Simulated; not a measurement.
Reactions of C₂H₉AlSi, SMILES `C[CH2][AlH][SiH3]`.

Gas-phase electronic energies from the program, PBE0-D4/def2-TZVP geometries. CCSD(T)/CBS is the MP2 limit (def2-TZVPP, def2-QZVPP) plus CCSD(T) − MP2 in def2-TZVPP, frozen cores. This one scheme is used for every species. Functionals use def2-TZVPP. def2 core potentials past Kr. For Br, Ge, Sb, Se, Sn, Te outer-core shells are correlated without core-valence functions, which leaves a few kJ/mol of doubt a bond. Scalar relativity is left out up to krypton. One conformer a species, not always the lowest. Close contacts that the SMILES don't draw, and that count in the energies: H···Al 1.82 Å in `[AlH2][SiH2][O][AlH][SiH3]`.

| reaction | ωB97X-V (kJ/mol) | B2PLYP (kJ/mol) | CCSD(T)/CBS(def2) (kJ/mol) |
| --- | --- | --- | --- |
| `C[CH2][AlH][SiH3]` + `CC[Te]C` → `C[Te][AlH][SiH3]` + `CCCC` | -136 | -137 | -137 |
| `C[CH2][AlH][SiH3]` + `C[NH][SnH2][SiH3]` → `[SiH3][NH][SnH2][SiH3]` + `C[CH2][AlH][CH3]` | -134 | -139 | -141 |
| `C[CH2][AlH][SiH3]` + `O[SiH2][AlH2]` → `[AlH2][SiH2][O][AlH][SiH3]` + `CC` | -226 | -219 | -231 |
| `C[CH2][AlH][SiH3]` + `[F][SbH][SeH]` → `[F][SbH][SiH3]` + `C[CH2][AlH][SeH]` | -74 | -75 | -76 |
| `C[CH2][AlH][SiH3]` + HBr → `[SiH3][AlH][Br]` + `CC` | -185 | -190 | -187 |
| `C[CH2][AlH][SiH3]` + `OCCO` → `[OH][AlH][SiH3]` + `CCCCO` | -191 | -198 | -199 |
| `C[CH2][AlH][SiH3]` + `[OH][Ge][OH]` → `[OH][Ge][O][SiH3]` + `C[CH2][AlH2]` | -97 | -104 | -98 |
| `C[CH2][AlH][SiH3]` + `[OH][AlH][CH2]F` → `F[CH2][AlH][O][SiH3]` + `C[CH2][AlH2]` | -98 | -104 | -98 |
| `C[CH2][AlH][SiH3]` + `C[SiH2]N[SiH3]` → `C[SiH2]N(C)[SiH3]` + `[CH3][AlH][SiH3]` | 23 | 25 | 25 |
| `C[CH2][AlH][SiH3]` + `N#C/C=C/F` → `C[CH2][Al]([F])[SiH3]` + `C=CC#N` | -263 | -275 | -280 |

Largest T1 diagnostic: 0.015, for `[OH][Ge][OH]`.

Wall-clock times of runs on species here (2 to 16 atoms): PBE0-D4/def2-TZVPP single point (29 runs), 0.5 to 7 s each on 2 to 4 threads, plus one NVIDIA H100 GPU for one of the runs; PBE0-D4/def2-TZVP vibrational analysis (22 runs), 3.5 s to 5 min each on 2 to 4 threads, plus one NVIDIA H100 GPU for one of the runs. They ran on various AMD EPYC, Arm Neoverse and Intel Xeon processors (where recorded). Some hosts and some GPUs were shared, and the program was a development build.
